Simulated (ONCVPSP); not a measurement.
How hard is this gold (Au) ONCV potential?

- Element: gold (Au)
- Generator: ONCVPSP 4.0.1
- Type: optimised norm-conserving Vanderbilt (ONCV)
- Functional: PBEsol
- Relativity: scalar-relativistic
- Frozen core: [Xe] 4f14
- Valence charge: 11
- Reference configuration: 5d10 6p1
- Partial waves: s scattering state at 0.25 Ha: rc 2.75 bohr, ncon 4, nbas 8, qcut 2.3 1/bohr, 2 projectors, debl 2.3 Ha; 6p: rc 3.05 bohr, ncon 4, nbas 8, qcut 2.6 1/bohr, 2 projectors, debl 0.5 Ha; 5d: rc 1.55 bohr, ncon 3, nbas 8, qcut 7.3 1/bohr, 2 projectors, debl 2.1 Ha
- Local potential: polynomial inside 1.05 bohr (lpopt 4, dvloc0 1 Ha)
- Core correction: Teter function, fcfact 2.75, rcfact 1.8

In the s channel the program set the typed energies aside and used 0.050, 2.350 Ha.

Task: For each optimised wave give the share of its norm inside rc, the residual kinetic energy above qcut (Ha) and the cutoffs (Ha) for errors of 10, 1, 0.1 and 0.01 mHa per electron.

Result:

```tsv
wave	norm inside rc	residual KE	10 mHa	1 mHa	0.1 mHa	0.01 mHa
s projector 1	0.094	1.5e-03	0.9	3.1	19.5	24.0
s projector 2	0.149	1.9e-01	9.3	27.8	32.2	38.6
6p	0.241	2.5e-04	0.7	2.2	6.2	19.7
p projector 2	0.271	1.0e-03	1.6	3.4	7.7	20.6
5d	0.561	1.2e-05	15.9	20.2	23.6	27.5
d projector 2	0.074	9.6e-06	14.8	19.6	23.3	26.9
```

The occupied waves need 20 Ha and 24 Ha for 1 and 0.1 mHa. Note: ghosts flagged at negative energy: s at -58.6 eV, p at -48.7 eV (a further GHOST(-) flag falls on a real empty level of the atom); no localised positive-energy state flagged. A true bound ghost makes a file unfit for plane-wave use. 1 of 4 tests not solved or not reliable.

Cost: the ONCVPSP run behind this took 7.8 s of wall time on one thread (processor not recorded).
